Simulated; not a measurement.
# Abstraction of F: GeH3F + SiH(SiH3)2 → GeH3 + SiH(SiH3)2F

Species: GeH3F (fluorogermane) `[F][GeH3]`, singlet; SiH(SiH3)2, doublet; GeH3 `[GeH3]`, doublet; SiH(SiH3)2F, singlet. A radical takes F: the energy is the difference in strength between the Ge–F bond broken and the Si–F bond made.

Shapes, held fixed at every level: PBE0-D4/def2-TZVP. Programs: an electronic-structure code. The zero-point and thermal change to 298 K, harmonic and unscaled (PBE0-D4/def2-TZVP), is -2.2 kJ/mol.

| level | kind | ΔH(298 K) (kJ/mol) | less CCSD(T)/def2-TZVPP | core time (sum over the molecules) |
| --- | --- | --- | --- | --- |
| SPW92/def2-TZVPP | LDA | -58.1 | -2.1 | 10 s |
| r2SCAN-D4/def2-TZVPP | meta-GGA | -55.3 | +0.7 | 36 s |
| wB97M-V/def2-TZVPP | range-separated hybrid | -66.7 | -10.7 | 88 s |
| B2PLYP/def2-TZVPP | double hybrid | -59.5 | -3.5 | 37 s |
| CCSD/def2-SVP | coupled cluster or CI | -41.9 | +14.1 | – |
| CCSD/def2-TZVPP | coupled cluster or CI | -57.7 | -1.7 | – |
| CCSD(T)/def2-TZVPP | coupled cluster or CI | -56.0 | 0.0 | 10 min |

The highest level, CCSD(T)/def2-TZVPP, gives ΔH(298 K) = -56.0 kJ/mol; the levels span -66.7 to -41.9. The column of differences is taken from that level and isn't an error. No measured value is set beside it here. Open shells run unrestricted. Relativity is left out for Ge. Outer-core shells of Ge are correlated in most correlated rows, in sets that cover them unevenly. Core time is wall time times threads, on shared x86 and Arm servers, and rough.

Cost: 28 timed runs behind this (inputs of 4 to 11 atoms) took 0.4 s to 1.8 min of wall time each (median 3.2 s), on 2 to 4 threads of Arm Neoverse V2 (where recorded). Of these: CCSD(T)/def2-SVP single point (4 runs), 0.75 to 2.2 s each; PBE0-D4/def2-TZVP vibrational analysis (4 runs), 6.5 s to 1.8 min each. This isn't a like-for-like benchmark. Some hosts were shared, so the times are rough. The program was a development build.
